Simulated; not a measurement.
`C[CH2][AlH][CH3]` + `C=N` → `C=[N][AlH][CH2]C` + CH₄  (ligand exchange at the Al–C bond)

Gas-phase electronic energies from the program, PBE0-D4/def2-TZVP geometries. CCSD(T)/CBS is the MP2 limit (def2-TZVPP, def2-QZVPP) plus CCSD(T) − MP2 in def2-TZVPP, frozen cores. This one scheme is used for every species. Functionals use def2-TZVPP. Each species was taken in one conformer, which may not be the lowest.

(1) Is it downhill or uphill in electronic energy at CCSD(T)/CBS, and by how much? (An estimate is asked.)

(2) What do these levels give: LDA (SPW92), ωB97X-V, BLYP, PBE0, BHLYP, LC-ωPBE, HF/def2-SVP, MP2/def2-SVP, CCSD/def2-SVP, HF/def2-QZVPP, HF/CBS(def2), CCSD/CBS(def2)? (Best estimate.)

Largest T1 diagnostic among the species: 0.012.

Results:

(1) The calculation gave: Downhill: ΔE = -85.9 kJ/mol.

(2) The program gave: LDA (SPW92) -91.3, ωB97X-V -86.2, BLYP -96.7, PBE0 -85.9, BHLYP -94.7, LC-ωPBE -84.4, HF/def2-SVP -98.7, MP2/def2-SVP -96.3, CCSD/def2-SVP -92.8, HF/def2-QZVPP -94.1, HF/CBS(def2) -94.1, CCSD/CBS(def2) -86.0 kJ/mol.

Leaving LDA and LC-ωPBE aside and taking each functional with its dispersion term where it has one, the values, not all of them listed here, spread over 10.8 kJ/mol, from BLYP-D4 to PBE0-D4. LDA lies −3.5 kJ/mol from PBE without D4. In def2-TZVPP, CCSD(T) changes the Hartree–Fock value by +8.0 kJ/mol (the triples alone add +0.1 kJ/mol) and MP2 changes it by +3.7 kJ/mol.

Wall-clock times of runs on species here (5 to 13 atoms): BLYP-D4/def2-TZVPP single point (4 runs), 0.25 to 2.3 s each; PBE0-D4/def2-TZVP vibrational analysis (4 runs), 1.7 s to 3.2 min each. They ran on 2 to 4 threads of Arm Neoverse V1 or Intel Xeon at 2.8 GHz (where recorded). Some hosts were shared with other jobs. The program was a development build.
